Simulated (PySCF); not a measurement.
Gas-phase reaction: 2 CH3I + 3 C3H4 (allene) + CCl2 ⇌ 2 ICl + 3 C4H6 (cyclic)

Method: PySCF energies plus ideal-gas RRHO corrections (1 bar). † marks an energy on the PBE0/def2-TZVP geometry and frequencies. CCSD(T) freezes the core. All species are closed-shell singlets. I: scalar-relativistic def2 core potential, no spin-orbit coupling. CCSD(T) isn't extrapolated to the basis-set limit. Warning, large T1 diagnostic: CCl2 (CCSD(T)/def2-SVP†, CCSD(T)/def2-TZVPP†).

CCSD(T)/def2-TZVPP† gives ΔH°(298 K) = -277 kJ.

### Question
What do M06-2X/def2-TZVP†, CCSD(T)/def2-SVP†, PBE0/def2-SVP† give?

### Answer
M06-2X/def2-TZVP†: -285 kJ; CCSD(T)/def2-SVP†: -313 kJ; PBE0/def2-SVP†: -372 kJ. For scale, ΔH°(298 K) is -277 kJ at this level, -296 kJ at ωB97M-V/def2-TZVP†, and runs from -482 to -162 kJ over the 18 levels computed.
